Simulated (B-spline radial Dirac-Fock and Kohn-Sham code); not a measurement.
Calculated with a radial finite-basis atomic code, using multi-electron Dirac-Fock with separately optimised hole states, Breit and Lamb-shift corrections added in first order. No correlation.

**Question.** Identify the element and charge state from the binding energies below (tabulated ground configuration; the least bound level is included).

| level | binding energy (eV) |
| --- | --- |
| 2p1/2 | 28270.3 |
| 3s | 8795.9 |
| 3p3/2 | 6990.1 |
| 3d5/2 | 6076.8 |
| 4p1/2 | 3252.5 |
| 4p3/2 | 2856.3 |
| 4f | 2068.3 |

**Answer.** Fm⁴²⁺: Z = 100 with 58 electrons, [Kr] 4d10 4f12.
